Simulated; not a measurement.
Computed with an electronic-structure code on PBE0-D4/def2-TZVP structures; ΔE is electronic, products minus reactants. CCSD(T)/CBS is the MP2 limit (def2-TZVPP, def2-QZVPP) plus CCSD(T) − MP2 in def2-TZVPP, frozen cores. This one scheme is used for every species. DFT in def2-TZVPP. B3LYP here is the variant with VWN-RPA as its local correlation; programs differ in this. One conformer a species, not always the lowest.

Consider the substitution at a C–F bond: `N=C(F)[SiH3]` + NH₃ → `N=C(N)[SiH3]` + H–F.

```tsv
level	ΔE (kJ/mol)	difference from CCSD(T)/CBS
revPBE-D4	-24.9	-1.3
B3LYP-D4	-19.5	4.1
r2SCANh-D4	-19.1	4.5
CAM-B3LYP-D4	-16.5	7.1
PBE	-17.2	6.4
HF/def2-SVP	-16.2	7.4
SCS-MP2/def2-TZVPP	-22.5	1.1
HF/def2-QZVPP	-9.3	14.3
MP2/def2-QZVPP	-31.7	-8.1
SCS-MP2/def2-QZVPP	-24.5	-0.9
CCSD(T)/CBS	-23.6	0
```

Largest T1 diagnostic among the species: 0.014.

From BLYP to BHLYP (50 % exact exchange), in def2-TZVPP and without D4, ΔE moves by −7.2 kJ/mol. At CCSD(T), def2-SVP lies +4.0 kJ/mol from the extrapolated value and def2-TZVPP +3.4 kJ/mol. Leaving LDA and LC-ωPBE aside and taking each functional with its dispersion term where it has one, the values, not all of them listed here, spread over 14.7 kJ/mol, from PBE-QIDH to B97M-V. LDA lies −11.2 kJ/mol from PBE without D4.

CCSD(T)/CBS has its own doubt, a few kJ/mol and more with outer-core shells, so smaller differences from it don't rank the levels.

Wall times of runs on species here (2 to 10 atoms): revPBE-D4/def2-TZVPP single point (4 runs), 0.15 to 4.2 s each; PBE0-D4/def2-TZVP vibrational analysis (4 runs), 1.2 s to 4.4 min each. They ran on 2 threads of various AMD EPYC and Arm Neoverse processors (where recorded). Some hosts were shared, so the times are rough. The program was a development build.
